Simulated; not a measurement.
H₄F₂Ga₂, singlet, at a GFN2-xTB geometry (such geometries of metal compounds can be far from the true shape); PBE/6-31G run with an electronic-structure code.

Input for the program:
Input:
```yaml
crystal:
  periodic: [false, false, false]
  atoms:
    - {symbol: Ga, position_ang: [1.56446201, 0.01320108, 0.00068489]}
    - {symbol: Ga, position_ang: [-1.56446201, -0.01320108, -0.00068489]}
    - {symbol: F, position_ang: [-0.01047728, 1.24119614, 0.00902794]}
    - {symbol: H, position_ang: [2.15845771, 0.00795785, 1.41089961]}
    - {symbol: H, position_ang: [2.15951905, 0.02847765, -1.40900930]}
    - {symbol: F, position_ang: [0.01047728, -1.24119614, -0.00902794]}
    - {symbol: H, position_ang: [-2.15951905, -0.02847765, 1.40900930]}
    - {symbol: H, position_ang: [-2.15845771, -0.00795785, -1.41089961]}
basis:
  gaussian:
    orbitals: 6-31G
hamiltonian:
  xc: pbe
```

It wrote (shortened):

```
Functional definition: PBE
1114 factors; their error is unknown
mean field evaluation 1: about -110212.7208 eV, gradient 5.4e1 eV
mean field evaluation 2: about -110198.3931 eV, gradient 1.1e2 eV
mean field evaluation 4: about -110216.8822 eV, gradient 3.7e0 eV
mean field evaluation 8: about -110216.9012 eV, gradient 2.3e-2 eV
mean field evaluation 16: about -110216.8712 eV, gradient 7.5e-6 eV
mean field -110216.87120093 eV, -4050.3953089555 hartree, gradient 7.5e-6 eV, S^2 0.000000; 0 other end points of the search recorded, 0 dependent functions left out
reference -110216.87127035 eV, -4050.3953115069 hartree; 42, 42 occupied and 42, 42 virtual orbitals, 1114 factors
Total energy: -110216.87127035 eV, -4050.3953115069 hartree
```
